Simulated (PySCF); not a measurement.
A series of related molecules.

All values: CAM-B3LYP/def2-SVPD (PySCF) at GFN2-xTB geometries, gas phase, one conformer each. Core orbitals are frozen in the response; Δα² is half the sum of the squared differences of the principal polarisabilities.

Problem. Rank by HOMO–LUMO gap, highest first.
A. `N([SiH3])([SiH2]F)/C=C\C#N`
B. `C/C=C/N([SiH3])[SiH2]F`
C. `C=CN([SiH3])[SiH2]F`
D. `C#C/C=C/N([SiH3])[SiH2]F`

Solution. C (8.65 eV), B (8.36 eV), A (8.21 eV), D (7.92 eV).

Problem. Rank by HOMO energy, highest first.
A. `F[SiH2]N(/C=C\C#N)[SiH3]`
B. `C#C/C=C/N([SiH3])[SiH2]F`
C. `[H]/N=C\C=C/N([SiH3])[SiH2]F`

Solution. B (-7.49 eV), C (-7.86 eV), A (-8.18 eV).

Problem. Rank by mean static polarisability, highest first.
A. `C/C=C/N([SiH3])[SiH2]F`
B. `N([SiH3])([SiH2]F)/C=C\C=N/[H]`
C. `C#C/C=C/N([SiH3])[SiH2]F`
D. `C=CN([SiH3])[SiH2]F`
E. `N#C/C=C\N([SiH3])[SiH2]F`

Solution. C (16.24 Å³), B (15.69 Å³), E (14.41 Å³), A (14.12 Å³), D (12.15 Å³).

All values together:

```
                      SMILES                      change     formula  μ (D)  HOMO (eV)  LUMO (eV)  α (Å³)  Δα (Å³)  electrons  α per electron (Å³)
         C=CN([SiH3])[SiH2]F                      parent   C2H8FNSi2   1.06      -7.87       0.78   12.15     4.07         64                0.190
    N#C/C=C\N([SiH3])[SiH2]F       H on C replaced by CN  C3H7FN2Si2   3.81      -8.18       0.03   14.41     7.47         76                0.190
      C/C=C/N([SiH3])[SiH2]F      H on C replaced by CH3  C3H10FNSi2   1.53      -7.53       0.83   14.12     5.49         72                0.196
    C#C/C=C/N([SiH3])[SiH2]F  H on C replaced by ethynyl   C4H8FNSi2   0.52      -7.49       0.43   16.24    10.82         76                0.214
[H]/N=C\C=C/N([SiH3])[SiH2]F    H on C replaced by CH=NH  C3H9FN2Si2   3.19      -7.86      -0.01   15.69     9.52         78                0.201
```

Conformers: `[CH2:1]=[CH:2][N:3]([SiH3:4])[SiH2:5][F:6]` with C1–C2–N3–Si4 1°, C2–N3–Si5–F6 179°; `[N:1]#[C:2]/[CH:3]=[CH:4]\[N:5]([SiH3:6])[SiH2:7][F:8]` with C3–C4–N5–Si6 0°, C4–N5–Si7–F8 0°; `[CH3:1]/[CH:2]=[CH:3]/[N:4]([SiH3:5])[SiH2:6][F:7]` with C2–C3–N4–Si5 11°, C3–N4–Si6–F7 175°; `[CH:1]#[C:2]/[CH:3]=[CH:4]/[N:5]([SiH3:6])[SiH2:7][F:8]` with C3–C4–N5–Si6 0°, C4–N5–Si7–F8 177°; `[H]/[N:1]=[CH:2]\[CH:3]=[CH:4]/[N:5]([SiH3:6])[SiH2:7][F:8]` with N1–C2–C3–C4 -177°, C3–C4–N5–Si6 29°, C4–N5–Si7–F8 7°.

Problem. Give the shifts from the parent, `C=CN([SiH3])[SiH2]F`.

Solution. 
| SMILES | change in μ (D) | change in HOMO (eV) | change in LUMO (eV) | change in mean α (Å³) |
| --- | --- | --- | --- | --- |
| N#C/C=C\N([SiH3])[SiH2]F | +2.75 | -0.31 | -0.75 | +2.26 |
| C/C=C/N([SiH3])[SiH2]F | +0.47 | +0.34 | +0.05 | +1.97 |
| C#C/C=C/N([SiH3])[SiH2]F | -0.54 | +0.38 | -0.35 | +4.09 |
| [H]/N=C\C=C/N([SiH3])[SiH2]F | +2.13 | +0.01 | -0.79 | +3.54 |

Timing: 5 timed runs behind this (TDDFT CAM-B3LYP/def2-SVPD; inputs of 14 to 17 atoms) took 34 s to 3.6 min of wall time each (median 2.8 min), on one thread of AMD EPYC or Intel Xeon Platinum 8375C. The hosts were shared, so the times are rough.
